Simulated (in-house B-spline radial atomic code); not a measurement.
Whole-atom quantities along the 59-electron series, configuration [Kr] 4d10 4f13. Computed with a B-spline radial code for spherical atoms: non-relativistic Hartree-Fock, average of the configuration, point nuclei.

For ions that NIST doesn't list, the configuration is carried over from the isoelectronic series.

This level leaves out relativity, spin-orbit splitting included, which matters for heavy ions.

```csv
ion,Z,E/Z² (Eh),Σ<r²> (bohr²),n(0)/Z³ (bohr⁻³),Lamb diamagnetic shielding (ppm),repulsion over attraction
Lr44+,103,-3.0636,3.3346,0.72336,12631.4,0.11312
Rf45+,104,-3.0712,3.2412,0.72358,12772.5,0.11223
Db46+,105,-3.0786,3.1519,0.72379,12913.6,0.11135
Sg47+,106,-3.0859,3.0662,0.724,13054.7,0.11048
Bh48+,107,-3.093,2.9841,0.72421,13195.8,0.10962
Hs49+,108,-3.1001,2.9054,0.72441,13336.9,0.10878
Mt50+,109,-3.1071,2.8298,0.72461,13478,0.10795
Ds51+,110,-3.1139,2.7571,0.7248,13619,0.10712
Rg52+,111,-3.1206,2.6873,0.725,13760.1,0.10631
Cn53+,112,-3.1273,2.6202,0.72519,13901.1,0.10551
Fl55+,114,-3.1403,2.4935,0.72556,14183.2,0.10394
Mc56+,115,-3.1466,2.4336,0.72574,14324.2,0.10318
Lv57+,116,-3.1529,2.3759,0.72592,14465.3,0.10242
Ts58+,117,-3.159,2.3203,0.7261,14606.3,0.10167
Og59+,118,-3.1651,2.2666,0.72627,14747.3,0.10093
```

Task: With what power of Z does the column «Σ<r²> (bohr²)» change over this range?

Result: A fit of the logarithm of its size against log Z from Z = 103 to 118 has slope -2.84. Unscreened non-relativistic hydrogenic orbitals would give -2.

Run times: 15 timed runs behind this took 0.05 to 0.09 s of wall time each (median 0.08 s), on one thread (processor not recorded).
